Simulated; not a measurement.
`O=C1N[Si](F)(Cl)O1` → C• + Cl• + F• + H• + N• + 2 O• + Si•  (atomization)

Program: an electronic-structure code. Geometries: PBE0-D4/def2-TZVP. ΔE: electronic, gas phase. CCSD(T)/CBS adds triple-zeta CCSD(T) − MP2 to the extrapolated MP2 energy (def2 sets, frozen cores). This one scheme is used for every species, atoms too. For atomizations the MP2-based limit and the directly extrapolated one differ by several kJ/mol either way, and by 10 to 25 for some Ge, Se and Sn compounds, so smaller differences from it don't rank the levels. Functionals use def2-TZVPP. Open shells (•) are unrestricted, without spin–orbit coupling. Spin–orbit coupling would lower the free atoms: a little for C, Cl, F, O, Si.

```json
{"level": "r2SCAN-D4", "ΔE (kJ/mol)": "3657.4"}
{"level": "HF/def2-SVP", "ΔE (kJ/mol)": "2358.1"}
{"level": "MP2/def2-SVP", "ΔE (kJ/mol)": "3484.0"}
{"level": "CCSD/CBS(def2)", "ΔE (kJ/mol)": "3535.9"}
```

(1) What does CCSD(T)/CBS give? (An estimate is asked.)

Largest T1 diagnostic among the species: 0.014.

Answers

(1) The program gave: +3628.6 kJ/mol. The listed levels differ from it by 28.8, -1270.5, -144.6, -92.7 kJ/mol.

From PBE to PBE0 (25 % exact exchange), in def2-TZVPP and without D4, ΔE moves by −140.2 kJ/mol: exact exchange takes away binding that semilocal exchange gives to molecules. Leaving LDA and LC-ωPBE aside and taking each functional with its dispersion term where it has one, the values, not all of them listed here, spread over 374.9 kJ/mol, from BHLYP-D4 to PBE-D4. LDA lies +581.1 kJ/mol from PBE without D4, its usual overbinding. The D4 term adds +37.9 kJ/mol with B3LYP and +19.7 kJ/mol with PBE0; it sums over pairs of atoms, weighted by their polarisabilities, and B3LYP, whose exchange is more repulsive, gets the larger term.

B3LYP here is the variant with VWN-RPA as its local correlation; programs differ in this.

Wall-clock times of runs on species here (8 atoms): PBE-D4/def2-TZVPP single point, 2.4 s; PBE0-D4/def2-TZVPP single point, 3.3 s; BHLYP-D4/def2-TZVPP single point, 3.5 s; CCSD(T)/def2-SVP single point, 7 s; PBE0-D4/def2-TZVP relaxation, 41 s; CCSD(T)/def2-TZVPP single point, 3.8 min. They ran on 4 threads of Arm Neoverse V2. The hosts were shared, and the program was a development build.
